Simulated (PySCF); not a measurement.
Point-charge models of `[SiH3]/C(OC(OC)=O)=C/C` against its computed dipole.

Coordinates (GFN2-xTB, Å) and charges (e) from the PBE0/pcSseg-1 density (PySCF):

| atom | x | y | z | Mulliken | IAO | Hirshfeld | ESP-fitted |
| --- | --- | --- | --- | --- | --- | --- | --- |
| C1 | -2.392 | -1.935 | 0.002 | -0.2004 | -0.4306 | -0.1175 | -0.1462 |
| C2 | -2.194 | -0.472 | -0.205 | -0.2604 | -0.1442 | -0.0466 | +0.0065 |
| C3 | -1.056 | 0.200 | -0.054 | -0.1235 | -0.1113 | -0.0349 | -0.1678 |
| Si4 | -0.866 | 2.071 | -0.323 | +0.6235 | +0.6137 | +0.2640 | +0.3182 |
| O5 | 0.063 | -0.549 | 0.348 | -0.4131 | -0.2887 | -0.0772 | -0.3216 |
| C6 | 1.217 | 0.069 | 0.380 | +0.7787 | +0.6728 | +0.2770 | +1.0329 |
| O7 | 1.412 | 1.223 | 0.080 | -0.5008 | -0.4937 | -0.2164 | -0.5508 |
| O8 | 2.162 | -0.768 | 0.803 | -0.4526 | -0.3257 | -0.1073 | -0.4384 |
| C9 | 3.483 | -0.245 | 0.869 | -0.0384 | -0.2124 | -0.0286 | -0.0842 |
| H10 | -1.469 | -2.411 | 0.319 | +0.1318 | +0.1598 | +0.0401 | +0.0641 |
| H11 | -2.735 | -2.401 | -0.922 | +0.1311 | +0.1560 | +0.0498 | +0.0660 |
| H12 | -3.160 | -2.103 | 0.758 | +0.1309 | +0.1561 | +0.0500 | +0.0660 |
| H13 | -3.062 | 0.094 | -0.507 | +0.1165 | +0.1598 | +0.0504 | +0.0935 |
| H14 | -2.272 | 2.462 | -0.542 | -0.1423 | -0.1582 | -0.0994 | -0.1372 |
| H15 | -0.440 | 2.755 | 0.894 | -0.0875 | -0.1184 | -0.0833 | -0.0580 |
| H16 | -0.144 | 2.396 | -1.546 | -0.0807 | -0.1165 | -0.0819 | -0.0596 |
| H17 | 3.953 | -0.286 | -0.116 | +0.1228 | +0.1535 | +0.0539 | +0.0992 |
| H18 | 4.022 | -0.879 | 1.569 | +0.1328 | +0.1676 | +0.0599 | +0.1323 |
| H19 | 3.469 | 0.789 | 1.216 | +0.1315 | +0.1606 | +0.0485 | +0.0853 |

Task: Compute μ = Σ q r for each scheme (1 e·Å = 4.803 D) and compare with the dipole of the full density.

Result: The full density gives (1.21, -1.54, 0.45) D, 2.00 D in size; dipole vectors point from the negative to the positive end.

```json
{"scheme": "Mulliken", "μx": "1.30", "μy": "0.35", "μz": "0.06", "size (D)": "1.34", "share of the full size (%)": "67", "angle to the full dipole (°)": "67"}
{"scheme": "IAO", "μx": "1.03", "μy": "-0.38", "μz": "0.25", "size (D)": "1.12", "share of the full size (%)": "56", "angle to the full dipole (°)": "31"}
{"scheme": "Hirshfeld", "μx": "1.32", "μy": "-1.64", "μz": "0.52", "size (D)": "2.17", "share of the full size (%)": "108", "angle to the full dipole (°)": "1"}
{"scheme": "ESP-fitted", "μx": "1.21", "μy": "-1.55", "μz": "0.45", "size (D)": "2.02", "share of the full size (%)": "101", "angle to the full dipole (°)": "0"}
```

Task: Which set comes closest?

Result: Length of the difference vector: ESP-fitted 0.02 D, Hirshfeld 0.17 D, IAO 1.19 D, Mulliken 1.93 D. Closest: ESP-fitted. ESP charges are fitted to the potential around the molecule, whose slowest-falling term is the dipole's. The schemes that divide the density aren't constrained to reproduce the dipole.

Task: What is left for the Hirshfeld atoms' own dipoles?

Result: The Hirshfeld atoms' densities add up to the full density, so μ = Σ q r + Σ (atomic dipoles). The atomic dipoles sum to (1.21, -1.54, 0.45) − (1.32, -1.64, 0.52) = (-0.11, 0.10, -0.07) D, 0.17 D in size.

Task: With the origin at the mean of the coordinates, (-0.001, 0.000, 0.159) Å, which are the largest single terms, by size, of the ESP-fitted dipole along the direction of the full one?

Result: O8 -4.29, C6 +3.62, Si4 -3.39, H14 +2.25, H18 +2.17 D; all 19 atoms together +2.02 D. The single terms depend on the origin, their sum doesn't.

Task: Give the size of the full dipole in other units.

Result: 2.00 D = 0.788 au = 0.417 e·Å = 6.68 × 10⁻³⁰ C·m.

The structure is a single GFN2-xTB conformer in the gas phase; no vibrational or solvent corrections.

The run behind these numbers computed NMR shieldings as well. Time: 1.8 min wall, 89 s CPU; peak memory 0.93 GiB. Hardware: one thread of an AMD EPYC, shared host with 64 logical CPUs at a one-minute load of 60.

Shape of the structure used: `[CH3:1]/[CH:2]=[C:3](/[SiH3:4])[O:5][C:6](=[O:7])[O:8][CH3:9]`: C2–C3–O5–C6 174°, C3–O5–C6–O7 -1°, O5–C6–O8–C9 179°.
